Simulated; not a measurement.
Results of a calculation; reference values are marked as such.
The platinum ion Pt+, 77 electrons, occupied as [Xe] 4f14 5d9. Level of theory: scalar-relativistic Kohn-Sham, MS2 meta-GGA, spin-polarised, spherical densities, finite nucleus; open shells are filled with parallel spins first (spin-orbit coupling, left out, can overturn this in heavy ions); meta-GGA in the generalised Kohn-Sham scheme; Fermi nuclear charge, rms radius 5.427 fm (a radial shooting solver on a logarithmic mesh with Libxc functionals).

Unscreened Slater integrals over Kohn-Sham orbitals (hartree). They are taken over the spin-up orbitals. Empty in this configuration: 6s.

F0(5d,5d): 0.55586
F2(5d,5d): 0.28270
F4(5d,5d): 0.18510
F0(5d,5p): 0.64900
F2(5d,5p): 0.31203
G1(5d,5p): 0.36987
G3(5d,5p): 0.22779
F0(5d,4f): 0.73111
F2(5d,4f): 0.16139
F4(5d,4f): 0.073830
G1(5d,4f): 0.052223
G3(5d,4f): 0.048709
G5(5d,4f): 0.038840
F0(5d,6s): 0.39391
G2(5d,6s): 0.10081
F0(5p,5p): 0.81315
F2(5p,5p): 0.43850
F0(5p,4f): 1.0025
F2(5p,4f): 0.31019
G2(5p,4f): 0.11991
G4(5p,4f): 0.10066
F0(5p,6s): 0.41785
G1(5p,6s): 0.029310
F0(4f,4f): 1.7735
F2(4f,4f): 0.87716
F4(4f,4f): 0.55776
F6(4f,4f): 0.40346
F0(4f,6s): 0.44028
G3(4f,6s): 0.011139
F0(6s,6s): 0.33466

Derived for the open shells (J is the average intra-shell exchange parameter used in DFT+U). 5d: Racah B = F2/49 - 5 F4/441 = 0.003671 hartree, C = 35 F4/441 = 0.01469 hartree, C/B = 4.00, F4/F2 = 0.655, J = (F2 + F4)/14 = 0.03341 hartree.

Timing: the run behind this took 0.3 s of wall time on one thread (processor not recorded).
